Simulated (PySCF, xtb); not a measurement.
C2H5FTe, SMILES F[Te]CC.

Geometry: PBE0-D3(BJ)/def2-SVP. The def2 effective core potentials stand for the cores of Te; spin–orbit coupling is left out. The values are those of a single conformer.

These are IEF-PCM-PBE0/def2-SVP (PySCF) values and carry that method's errors.

The values are the electrostatic part of the solvation free energy, E(continuum) − E(gas) at the gas-phase geometry, in a cavity of scaled van der Waals radii (PySCF's table); cavitation and dispersion terms are not included. In vacuum the orbital gap is 4.07 eV. The dipole moment in vacuum is 2.75 D.

Computed values in water (ε = 78.36), 2-propanol (ε = 19.26), cyclohexanone (ε = 15.62):
```json
[
 {"solvent": "water", "ε": "78.36", "ΔG(elec) (kcal/mol)": "-4.4", "dipole (D)": "3.62", "gap (eV)": "4.17"},
 {"solvent": "2-propanol", "ε": "19.26", "ΔG(elec) (kcal/mol)": "-4.1", "dipole (D)": "3.56", "gap (eV)": "4.17"},
 {"solvent": "cyclohexanone", "ε": "15.62", "ΔG(elec) (kcal/mol)": "-4.0", "dipole (D)": "3.54", "gap (eV)": "4.16"}
]
```

For comparison, GFN2-xTB/ALPB(water) (xtb, at the GFN2-xTB geometry, all terms of that model) gives -3.9 kcal/mol.
